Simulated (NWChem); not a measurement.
```
              SMILES           formula       geometry optimised at
-  -----------------  ----------------  --------------------------
A      [NH2][Ge][Br]  GeNH2Br, singlet               PBE0/def2-SVP
B  C[O][Al]([F])[SH]          CH4AlFOS               PBE0/def2-SVP
C            CC[Se]N           C2H7NSe  B3LYP/6-31G* (spherical d)
D          FC1=COCO1           C3H3FO2               PBE0/def2-SVP
```

**Question.** Rank by dipole moment, lowest first, as NWChem gives it at PBE/6-31G*. Flexible species stand in one conformer each, which need not be the lowest.

**Answer.** D (0.69 D), B (1.20 D), C (2.78 D), A (3.34 D)
